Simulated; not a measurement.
F2Ge, SMILES `[F][Ge][F]` (charge 0, multiplicity 3), an excited triplet; the ground state is a singlet.

Cartesian coordinates (Å):
```xyz
3

F      1.4765    -0.3143     0.0000
Ge    -0.0011     0.6337     0.0000
F     -1.4754    -0.3195     0.0000
```
Charge 0, spin multiplicity 3.

Question: Give the CASSCF energy and the corrected energy for frozen-core SC-NEVPT2@CASSCF(2e,2o)/cc-pVTZ // B3LYP-D3(BJ)/def2-TZVP.

Answer: 
```yaml
CASSCF energy: -2274.3366 Ha
corrected_energy: -2274.9841 Ha
```
